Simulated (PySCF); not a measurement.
Isomers of CH10N2OSi2. The calculation used TDDFT CAM-B3LYP/def2-SVPD, vertical, gas phase, core orbitals frozen in the response in PySCF. Geometries: GFN2-xTB; one conformer of each isolated species. Triplets are in the Tamm–Dancoff approximation.

Task: Rank by computed lowest singlet excitation energy, lowest first.
A. `[Si@H](N)([SiH2]N)OC`
B. `N[Si](N)(O)C[SiH3]`
C. `CN[Si@H](O)[SiH2]N`
D. `[Si@H](O)(N(C)[SiH3])N`
E. `CO[SiH2][SiH](N)N`
F. `CN[Si@H](O)N[SiH3]`

Result: E (5.37 eV), C (5.50 eV), A (5.89 eV), F (6.10 eV), D (6.24 eV), B (6.52 eV).

```
               SMILES  S1 (eV)  f (S1)  first f ≥ 0.01 (nm)  LUMO (eV)  gap (eV)  S1 mainly
    CO[SiH2][SiH](N)N     5.37   0.008                  201       0.46      8.66  H→L (96%)
   CN[Si@H](O)[SiH2]N     5.50   0.001                  216       0.37      8.48  H→L (76%)
  CO[Si@@H](N)[SiH2]N     5.89   0.008                  190       0.67      9.16  H→L (83%)
   CN[Si@H](O)N[SiH3]     6.10   0.002                  191       0.89      9.19  H→L (65%)
CN([SiH3])[Si@@H](N)O     6.24   0.003                  179       0.97      9.21  H→L (60%)
   N[Si](N)(O)C[SiH3]     6.52   0.026                  190       0.72      9.55  H→L (80%)
```

H and L stand for HOMO and LUMO.

- `CO[SiH2][SiH](N)N`: Löwdin shares by element: HOMO nitrogen 35% or more, silicon 30%, oxygen 12% (atoms not listed hold the other 23%); LUMO silicon 51%, hydrogen 8% or more, oxygen 6% (atoms not listed hold the other 35%).
- `CN[Si@H](O)[SiH2]N`: Löwdin shares by element: HOMO nitrogen 51% or more, silicon 12% or more, carbon 10%, hydrogen 7% or more (atoms not listed hold the other 20%); LUMO silicon 41%, oxygen 14%, nitrogen 8% or more (atoms not listed hold the other 36%).
- `CO[Si@@H](N)[SiH2]N`: Löwdin shares by element: HOMO nitrogen 41%, silicon 27% (atoms not listed hold the other 33%); LUMO silicon 39%, nitrogen 15% (atoms not listed hold the other 46%).
- `CN[Si@H](O)N[SiH3]`: Löwdin shares by element: HOMO nitrogen 57% or more, carbon 12%, silicon 7% or more, hydrogen 6% or more (atoms not listed hold the other 18%); LUMO silicon 39%, hydrogen 10% or more, oxygen 8% (atoms not listed hold the other 43%).
- `CN([SiH3])[Si@@H](N)O`: Löwdin shares by element: HOMO nitrogen 55% or more, silicon 14%, carbon 10% (atoms not listed hold the other 20%); LUMO silicon 40%, oxygen 12%, hydrogen 6% or more (atoms not listed hold the other 42%).
- `N[Si](N)(O)C[SiH3]`: Löwdin shares by element: HOMO nitrogen 74%, silicon 5% or more, hydrogen 4% or more (atoms not listed hold the other 17%); LUMO silicon 38%, oxygen 12%, hydrogen 7% or more (atoms not listed hold the other 43%).

Without π bonds the low states are Rydberg-like; a valence basis with one diffuse set may place them up to an eV too high.

Run times: 6 timed runs behind this (TDDFT CAM-B3LYP/def2-SVPD; inputs of 16 atoms) took 32 to 78 s of wall time each (median 59 s), on one thread of Arm Neoverse N1 or Arm Neoverse V2. The hosts were shared, so the times are rough.
